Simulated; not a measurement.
Reactions of C2H8O2Si (`CO[SiH2]OC`).

Computed with an electronic-structure code on PBE0-D4/def2-TZVP structures; ΔE is electronic, products minus reactants. CCSD(T)/CBS is the MP2 limit (def2-TZVPP, def2-QZVPP) plus CCSD(T) − MP2 in def2-TZVPP, frozen cores. This one scheme is used for every species. Functionals use def2-TZVPP. For Ge, Se outer-core shells are correlated without core-valence functions, which leaves a few kJ/mol of doubt a bond. Scalar relativity is left out up to krypton. One conformer a species, not always the lowest.

```json
{"reaction": "`CO[SiH2]OC` + silanol → `CO[SiH2]O[SiH3]` + CH₃OH", "ωB97X-V (eV)": "-0.17", "ωB97M-V (eV)": "-0.16", "PBE-D4 (eV)": "-0.14", "CCSD(T)/CBS(def2) (eV)": "-0.18"}
{"reaction": "`CO[SiH2]OC` + `CO[SiH2]S[SiH3]` → `CO[SiH2]S[SiH2]OC` + `CO[SiH3]`", "ωB97X-V (eV)": "0.21", "ωB97M-V (eV)": "0.22", "PBE-D4 (eV)": "0.22", "CCSD(T)/CBS(def2) (eV)": "0.22"}
{"reaction": "`CO[SiH2]OC` + `C[Se][GeH3]` → `CO[SiH2][Se]C` + `C[O][GeH3]`", "ωB97X-V (eV)": "0.79", "ωB97M-V (eV)": "0.82", "PBE-D4 (eV)": "0.73", "CCSD(T)/CBS(def2) (eV)": "0.80"}
{"reaction": "`CO[SiH2]OC` + `F[SiH](F)S` → `CO[SiH2]S[SiH](F)F` + CH₃OH", "ωB97X-V (eV)": "0.41", "ωB97M-V (eV)": "0.40", "PBE-D4 (eV)": "0.29", "CCSD(T)/CBS(def2) (eV)": "0.40"}
{"reaction": "`CO[SiH2]OC` + H–F → `CO[SiH2]F` + CH₃OH", "ωB97X-V (eV)": "-0.45", "ωB97M-V (eV)": "-0.44", "PBE-D4 (eV)": "-0.42", "CCSD(T)/CBS(def2) (eV)": "-0.41"}
{"reaction": "`CO[SiH2]OC` + `C[SiH](O)F` → `CO[SiH2][SiH](O)F` + dimethyl ether", "ωB97X-V (eV)": "2.23", "ωB97M-V (eV)": "2.37", "PBE-D4 (eV)": "2.05", "CCSD(T)/CBS(def2) (eV)": "2.34"}
{"reaction": "`CO[SiH2]OC` + `[OH][GeH3]` → `CO[SiH2][O][GeH3]` + CH₃OH", "ωB97X-V (eV)": "-0.12", "ωB97M-V (eV)": "-0.11", "PBE-D4 (eV)": "-0.08", "CCSD(T)/CBS(def2) (eV)": "-0.14"}
{"reaction": "`CO[SiH2]OC` + `CO[Si@@H](N)[Si@H](N)F` → `CO[SiH2]F` + `CO[Si@@H](N)[Si@@H](N)OC`", "ωB97X-V (eV)": "0.14", "ωB97M-V (eV)": "0.14", "PBE-D4 (eV)": "0.13", "CCSD(T)/CBS(def2) (eV)": "0.13"}
{"reaction": "`CO[SiH2]OC` + `O[SiH](Cl)[SiH](Cl)Cl` → `CO[SiH](Cl)OC` + `O[SiH2][SiH](Cl)Cl`", "ωB97X-V (eV)": "-0.04", "ωB97M-V (eV)": "-0.03", "PBE-D4 (eV)": "-0.01", "CCSD(T)/CBS(def2) (eV)": "-0.04"}
{"reaction": "`CO[SiH2]OC` + `[SiH3]Cl` → `CO[SiH2][SiH2]Cl` + CH₃OH", "ωB97X-V (eV)": "1.23", "ωB97M-V (eV)": "1.29", "PBE-D4 (eV)": "1.01", "CCSD(T)/CBS(def2) (eV)": "1.25"}
```

Largest T1 diagnostic: 0.012, for `CO[SiH2][SiH](O)F`.

Wall-clock times of runs on species here (2 to 20 atoms): PBE-D4/def2-TZVPP single point (26 runs), 0.2 to 23 s each on 2 to 4 threads, plus one NVIDIA H100 GPU for 9 of the runs; wB97X-V/def2-TZVPP single point (26 runs), 0.4 to 20 s each on 2 to 4 threads, plus one NVIDIA H100 GPU for 9 of the runs; CCSD(T)/def2-QZVPP single point (4 runs), 0.75 to 87 s each on 2 to 4 threads; PBE0-D4/def2-TZVP vibrational analysis (18 runs), 1.2 s to 3.7 min each on 2 to 4 threads, plus one NVIDIA H100 GPU for one of the runs. They ran on various AMD EPYC, Arm Neoverse and Intel Xeon processors (where recorded). Some hosts and some GPUs were shared with other jobs. The program was a development build.
